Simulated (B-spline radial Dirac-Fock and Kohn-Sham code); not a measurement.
The Rb-like isoelectronic sequence (37 electrons), Z = 92 to 102

Method: Dirac-Fock ΔSCF + Breit + QED. Computed with a radial finite-basis atomic code. Binding energies in eV, tabulated ground configurations ([Kr] 4d1 throughout). Electron correlation is not included.

| ion | 3p1/2 | 3d5/2 | 4s | outermost level | NIST ionisation energy |
| --- | --- | --- | --- | --- | --- |
| U⁵⁵⁺ | 8142.1 | 6497.8 | 4000.0 | 3265.4 (4d) | 3301 ± 5 |
| Np⁵⁶⁺ | 8413.9 | 6698.3 | 4137.2 | 3374.5 (4d) | 3413 ± 5 |
| Pu⁵⁷⁺ | 8691.9 | 6901.9 | 4277.2 | 3485.4 (4d) | 3527 ± 6 |
| Am⁵⁸⁺ | 8976.2 | 7108.4 | 4420.3 | 3598.2 (4d) | 3641 ± 6 |
| Cm⁵⁹⁺ | 9267.0 | 7317.9 | 4566.5 | 3712.7 (4d) | 3758 ± 7 |
| Bk⁶⁰⁺ | 9564.3 | 7530.4 | 4715.7 | 3829.0 (4d) | 3877 ± 10 |
| Cf⁶¹⁺ | 9868.4 | 7746.0 | 4868.0 | 3947.2 (4d) | 3998 ± 12 |
| Es⁶²⁺ | 10179.6 | 7964.5 | 5023.5 | 4067.2 (4d) | 4120 ± 15 |
| Fm⁶³⁺ | 10497.8 | 8186.0 | 5182.2 | 4189.0 (4d) | 4245 ± 19 |
| Md⁶⁴⁺ | ? | ? | ? | ? | ? |
| No⁶⁵⁺ | 11156.7 | 8637.9 | 5509.9 | 4438.1 (4d) | 4500 ± 30 |

Question: Fill in the row of Md⁶⁴⁺.

Answer: 3p1/2 10823.4, 3d5/2 8410.5, 4s 5344.4, outermost 4312.6 (4d), NIST 4371 ± 24 eV.

NIST's values are for the lowest levels; a dash marks a value that is missing or belongs to another shell. Their kind here: theoretical. Where a p, d or f shell is open in either ion the computed value averages over both j values and all terms, while the table refers to the lowest levels; that difference holds spin-orbit splitting (largest in heavy or highly charged ions), term energies where several electrons share open shells, and correlation, and it can reach 10 % or more.
